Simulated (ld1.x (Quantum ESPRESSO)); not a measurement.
Building the ultrasoft potential for gadolinium (Gd) (PBEsol, scalar-relativistic).

ld1.x (Quantum ESPRESSO) 7.5 input, shortened:

```
&input
   title='Gd', zed=64., rel=1, dft='PBESOL', iswitch=3,
   config='[Xe] 4f7 5d1.5 6s1.5 6p0'
 /
 &inputp
   pseudotype=3, tm=.true., lloc=-1, rcloc=1.60,
   nlcc=.true., rcore=1.20
 /
6
5S  1  0   2.00   0.00  1.70  1.90  0.0
6S  2  0   1.50   0.00  1.70  1.90  0.0
5P  2  1   6.00   0.00  2.80  3.20  0.0
6P  3  1   0.00   0.00  2.80  3.20  0.0
5D  3  2   1.50   0.00  2.95  3.25  0.0
5D  3  2   0.00   0.15  2.95  3.25  0.0
 &test
   configts(1)='5s2 5p6 5d1.5 6s1.5 6p0'
 /
```

Problem. Does the generator finish with these settings?

Solution. Yes, a potential is produced.

Problem. Is the overlap operator S = 1 + Σ q|β⟩⟨β| positive definite (Bessel basis up to 400 Ry)?

Solution. No: its lowest eigenvalue is -0.921, in the p channel, so the generalised eigenproblem breaks down once the basis is large enough.

Test run stopped at test 1 of 7 (negative rho).

A Bessel basis up to 400 Ry misses an occupied level by 0.96 Ry, so cutoffs and ghosts were not judged. Its overlap operator is not positive definite in a basis up to 400 Ry (lowest eigenvalue p -0.92), so the file is unfit for use: the generalised eigenproblem breaks down once the basis is large enough, and its test numbers describe a broken file. The potential misses its own reference levels by up to 0.8 eV.

Run time: the calculation behind this took 6 s (wall time) on one thread (processor not recorded).
